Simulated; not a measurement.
Family: M@E16 Frank-Kasper cages with 68 valence electrons. All species are isolated molecules in the gas phase. Each species was relaxed from one start; no search for lower structures was made at this level. Multiplicities of some members were assumed. In the def2 sets, heavy atoms carry core potentials.

The HOMO from two functionals at the same geometries (PBE-D3(BJ)/def2-SVP), both: PBE-D3(BJ)/def2-SVPD and r2SCAN-D4/def2-SVPD.

```
species            r2SCAN-D4/def2-SVPD (eV)
-----------------  ------------------------
Zr@Si16 (Zr@Si16)                     -6.20
Sc@Si16-                              -2.59
Ta@Si16+                              -9.72
Sc@Ge16-                              -2.38
```

What does PBE-D3(BJ)/def2-SVPD give for each?


- Zr@Si16 (Zr@Si16): -6.00
- Sc@Si16-: -2.39
- Ta@Si16+: -9.55
- Sc@Ge16-: -2.14
Over these rows, drawn at random from the members with no instability flagged (it was tested for open shells, ions and some series alone), PBE minus r2SCAN-D4: mean +0.20 eV, from +0.18 eV to +0.24 eV.
